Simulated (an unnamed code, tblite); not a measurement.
Cost and result up the ladder for Cu(CNMe)(SH) (C2H4CuNS) (9 atoms). Charge 0, multiplicity 1. Geometry: r2SCAN-D4/def2-SVP.

```xyz
9

Cu   -0.4496   -0.3672    2.0437
C    -0.0864    0.0629    0.3352
N     0.1518    0.3386   -0.7826
C     0.4358    0.6742   -2.1193
H     0.4107    1.7673   -2.2456
H    -0.3102    0.2215   -2.7904
H     1.4357    0.3071   -2.3976
S    -0.8877   -0.8398    4.0848
H    -0.7002   -2.1647    3.8717
```

The unnamed code on 4 threads of Arm Neoverse V1 on a shared host; xTB runs through tblite. Times are rough, summed over both states, and most runs start from the orbitals of an earlier one. PBE0-D4/def2-TZVP serves as the yardstick here, not as an exact answer. The other state is a doublet.

The xTB rows come from tblite.

Raw xTB energies of ions are shifted by several eV.

```
                          level  functions  wall time  vertical IE (eV)  difference from PBE0-D4/def2-TZVP (eV)
                       GFN1-xTB         38          -             13.00                                    5.27
               PBE-D4/def2-TZVP        199      6.9 s              7.75                                    0.02
PBE0-D4/def2-TZVP (with forces)        199       13 s              7.73                                    0.00
            r2SCAN-D4/def2-TZVP        199       15 s              7.75                                    0.01
```

Run times: r2SCAN-D4/def2-TZVP single point in the unnamed code (2 runs), 4.6 to 10 s each on 4 threads. Each time covers all that its run computed. The machines were shared, and the unnamed code was a development build.
